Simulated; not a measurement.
Computed with an electronic-structure code on PBE0-D4/def2-TZVP structures; ΔE is electronic, products minus reactants. CCSD(T)/CBS adds triple-zeta CCSD(T) − MP2 to the extrapolated MP2 energy (def2 sets, frozen cores). For Ga outer-core shells are correlated without core-valence functions, which leaves a few kJ/mol of doubt a bond. Scalar relativity is left out up to krypton. Each species was taken in one conformer, which may not be the lowest. Close contacts that the SMILES don't draw, and that count in the energies: Ga···O 2.50 Å in `O=C(O)[CH2][GaH2]`.

Consider the ligand exchange at a Ga–C bond: `O=C(O)[CH2][GaH2]` + `CN[SiH3]` → `C[N]([SiH3])[GaH2]` + acetic acid.

```json
{"species": "`O=C(O)[CH2][GaH2]`", "CCSD/CBS(def2) energy (Eh)": "-2153.35680"}
{"species": "`CN[SiH3]`", "CCSD/CBS(def2) energy (Eh)": "-386.02984"}
{"species": "`C[N]([SiH3])[GaH2]`", "CCSD/CBS(def2) energy (Eh)": "-2310.56908"}
{"species": "`CC(=O)O`", "CCSD/CBS(def2) energy (Eh)": "-228.84232"}
```

(1) Work out ΔE.

Largest T1 diagnostic among the species: 0.015.

## Answers

(1) ΔE = (-2310.56908) + (-228.84232) − (-2153.35680) − (-386.02984) = -0.02476 Eh = -65.0 kJ/mol. CCSD(T)/CBS gives -65.9 kJ/mol.

The D4 term adds −3.0 kJ/mol with B3LYP and −1.7 kJ/mol with PBE0; it sums over pairs of atoms, weighted by their polarisabilities, and B3LYP, whose exchange is more repulsive, gets the larger term. Leaving LDA and LC-ωPBE aside and taking each functional with its dispersion term where it has one, the values, not all of them listed here, spread over 8.3 kJ/mol, from BLYP-D4 to ωB97M-V.

B3LYP here is the variant with VWN-RPA as its local correlation; programs differ in this.

Wall times of runs on species here (8 to 12 atoms): PBE0-D4/def2-TZVP relaxation (4 runs), 22 to 51 s each; PBE0-D4/def2-TZVP vibrational analysis (4 runs), 43 s to 2.9 min each. They ran on 2 to 4 threads of Arm Neoverse V2 (where recorded). Some hosts were shared with other jobs. The program was a development build.
